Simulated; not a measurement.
At, 85 electrons, occupied as [Xe] 4f14 5d10 6s1 6p6 (not the ground configuration).

Calculated with a radial shooting solver on a logarithmic mesh with Libxc functionals: scalar-relativistic Kohn-Sham, PBEsol, spin-polarised, spherical densities, finite nucleus; open shells are filled with parallel spins first (spin-orbit coupling, left out, can overturn this in heavy ions); Fermi nuclear charge, rms radius 5.5391 fm.

Energy parts (hartree):
part                       energy
total                 -22853.5466
kinetic                26087.2605
electron-nucleus      -57248.2286
Hartree                 8712.4774
exchange-correlation    -405.0560

Orbitals (lengths in bohr, moments of r in powers of bohr; r(max) is where P^2 peaks):
orbital,occ.,eigenvalue (hartree),<r^2>,<r>,r(max)
1s up,1,-3521.567,0.0003254,0.01529,0.009306
1s down,1,-3521.565,0.0003254,0.01529,0.009306
2s up,1,-638.5572,0.004913,0.06433,0.05435
2s down,1,-638.5564,0.004913,0.06433,0.05435
2p up,3,-543.4220,0.004237,0.05883,0.04556
2p down,3,-543.4212,0.004237,0.05883,0.04556
3s up,1,-155.8478,0.03153,0.1660,0.1533
3s down,1,-155.8469,0.03153,0.1660,0.1533
3p up,3,-128.8431,0.03295,0.1685,0.1542
3p down,3,-128.8421,0.03295,0.1685,0.1542
3d up,5,-102.4802,0.02732,0.1528,0.1257
3d down,5,-102.4793,0.02732,0.1528,0.1257
4s up,1,-36.73817,0.1490,0.3634,0.3435
4s down,1,-36.73673,0.1490,0.3634,0.3435
4p up,3,-27.88926,0.1714,0.3885,0.3637
4p down,3,-27.88764,0.1714,0.3885,0.3637
4d up,5,-18.01682,0.1905,0.4065,0.3685
4d down,5,-18.01498,0.1904,0.4065,0.3685
4f up,7,-7.21364,0.2072,0.4178,0.3274
4f down,7,-7.21167,0.2071,0.4177,0.3274
5s up,1,-6.91151,0.6958,0.7886,0.7359
5s down,1,-6.90801,0.6954,0.7884,0.7360
5p up,3,-4.35540,0.9009,0.8948,0.8194
5p down,3,-4.35073,0.8991,0.8941,0.8194
5d up,5,-1.51772,1.444,1.121,0.9650
5d down,5,-1.50666,1.433,1.118,0.9639
6s up,1,-0.76135,4.195,1.931,1.704
6s down,0,-0.73397,4.245,1.940,1.703
6p up,3,-0.27820,7.450,2.551,2.136
6p down,3,-0.25920,7.761,2.600,2.159

The highest occupied level is 6p down at -7.053 eV. The configuration is held as typed, so some empty levels lie below it. Summed over all electrons, <r^2> = 77.70 bohr^2, which gives a Langevin (diamagnetic) susceptibility term of -61.5 x 10^-6 cm^3/mol.

The calculation behind this took 0.28 s of wall time on one thread (processor not recorded).
